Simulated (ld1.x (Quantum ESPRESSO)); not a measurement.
## Pseudopotential generation for bismuth: RRKJ, BLYP, scalar-relativistic.

The input file (ld1.x (Quantum ESPRESSO) 7.5):

```
&input
   title='Bi', zed=83., rel=1, dft='BLYP', iswitch=3,
   config='[Xe] 4f14 5d10 6s2 6p3',
   nld=3, rlderiv=2.55, eminld=-4.0, emaxld=5.0, deld=0.02
 /
 &inputp
   pseudotype=2, tm=.false., rho0=0.005, lloc=0,
   nlcc=.true., new_core_ps=.true., rcore=1.15,
   file_pseudopw='Bi.UPF', file_wfcaegen='ae.wfc', file_wfcncgen='nc.wfc', file_beta='beta', file_chi='chi'
 /
3
6P  2  1   3.00   0.00  2.35  2.35  0.0
5D  3  2  10.00   0.00  1.60  1.60  0.0
6S  1  0   2.00   0.00  1.80  1.80  0.0
 &test
   configts(1)='5d10 6s2 6p3'
 /
```

Command:

```bash
ld1.x < Bi.in > Bi.out
```

Output (shortened: banner, matrices, multipoles, cross overlaps and the repeated all-electron block are left out):

```
[... start of the log left out ...]
     s(2P/2P) =  1.000000  <r> =   0.0605  <r2> =    0.0045  r(max) =   0.0471
     s(3S/3S) =  1.000000  <r> =   0.1716  <r2> =    0.0337  r(max) =   0.1582
     s(3P/3P) =  1.000000  <r> =   0.1737  <r2> =    0.0350  r(max) =   0.1582
     s(4S/4S) =  1.000000  <r> =   0.3770  <r2> =    0.1604  r(max) =   0.3565
     s(4P/4P) =  1.000000  <r> =   0.4026  <r2> =    0.1841  r(max) =   0.3748
     s(3D/3D) =  1.000000  <r> =   0.1575  <r2> =    0.0290  r(max) =   0.1295
     s(5S/5S) =  1.000000  <r> =   0.8304  <r2> =    0.7723  r(max) =   0.7739
     s(5P/5P) =  1.000000  <r> =   0.9479  <r2> =    1.0128  r(max) =   0.8553
     s(4D/4D) =  1.000000  <r> =   0.4225  <r2> =    0.2059  r(max) =   0.3795
     s(4F/4F) =  1.000000  <r> =   0.4411  <r2> =    0.2322  r(max) =   0.3434
     s(5D/5D) =  1.000000  <r> =   1.2358  <r2> =    1.7699  r(max) =   1.0316
     s(6S/6S) =  1.000000  <r> =   2.1708  <r2> =    5.3405  r(max) =   1.8564
     s(6P/6P) =  1.000000  <r> =   3.0756  <r2> =   11.0072  r(max) =   2.4441

     ------------------------ End of All-electron run ------------------------

     --------------------- Generating NC pseudopotential ---------------------

      Generating local pot.: lloc=0, matching radius rcloc =   1.8000

      Computing core charge for nlcc:

       r > 1.15 : true rho core
      Core charge pseudized with two Bessel functions
      Integrated core pseudo-charge :  16.40

      Wfc   6P  rcut= 2.354  Estimated cut-off energy=       31.21 Ry
     l=   1 Node at 0.58051444
      This function has    1 nodes for 0 < r <    2.354

 %%%%%%%%%%%%%%%%%%%%%%%%%%%%%%%%%%%%%%%%%%%%%%%%%%%%%%%%%%%%%%%%%%%%%%%%%%%%%%
     Error in routine compute_phi (1):
     phi has nodes before r_c
 %%%%%%%%%%%%%%%%%%%%%%%%%%%%%%%%%%%%%%%%%%%%%%%%%%%%%%%%%%%%%%%%%%%%%%%%%%%%%%

     stopping ...
```

The run stopped because the RRKJ expansion in Bessel functions gave a pseudo-wave with a node inside its radius.

The run took about 0.12 s on one core of a shared server CPU.
